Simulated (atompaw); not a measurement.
**u(r) = r·R(r): atom against pseudo-atom (astatine (At))**

Columns: radius, all-electron u(r) and pseudo u(r) of the 6s shell (level -19.37 eV) of astatine in the configuration [Xe] 4f14 5d10 6s2 6p5; PBE, scalar-relativistic, PAW (atompaw) scheme, atompaw 4.2.0.5.

| r (bohr) | all-electron | pseudo |
| --- | --- | --- |
| 0.104 | -0.1812 | 0.1280 |
| 0.208 | 0.1164 | 0.2538 |
| 0.312 | 0.2743 | 0.3749 |
| 0.415 | -0.0158 | 0.4883 |
| 0.519 | -0.3209 | 0.5942 |
| 0.623 | -0.4413 | 0.6899 |
| 0.727 | -0.3811 | 0.7739 |
| 0.831 | -0.2080 | 0.8452 |
| 0.935 | 0.0115 | 0.9031 |
| 1.038 | 0.2288 | 0.9469 |
| 1.142 | 0.4224 | 0.9775 |
| 1.246 | 0.5784 | 0.9948 |
| 1.350 | 0.6946 | 0.9994 |
| 1.454 | 0.7738 | 0.9924 |
| 1.558 | 0.8210 | 0.9748 |
| 1.662 | 0.8418 | 0.9482 |
| 1.765 | 0.8419 | 0.9143 |
| 1.869 | 0.8261 | 0.8740 |
| 1.973 | 0.7985 | 0.8292 |
| 2.077 | 0.7626 | 0.7814 |
| 2.181 | 0.7213 | 0.7320 |
| 2.285 | 0.6766 | 0.6821 |
| 2.388 | 0.6308 | 0.6332 |
| 2.492 | 0.5844 | 0.5851 |
| 2.596 | 0.5387 | 0.5388 |
| 2.700 | 0.4945 | 0.4945 |

(1) How many radial nodes do the two functions have?

(2) Is the pseudo-wave norm-conserving?

Results:

(1) The all-electron 6s function has n − l − 1 = 5 (the table is too coarse to show those close to the nucleus); the pseudo-wave has 0, since the states of the same l below it are removed with the core.

(2) No, it belongs to a PAW set: the norm inside the radius is not constrained, and the difference is carried by the augmentation charge.

Time and hardware: the atompaw run behind this took 17 s of wall time on one thread (processor not recorded).
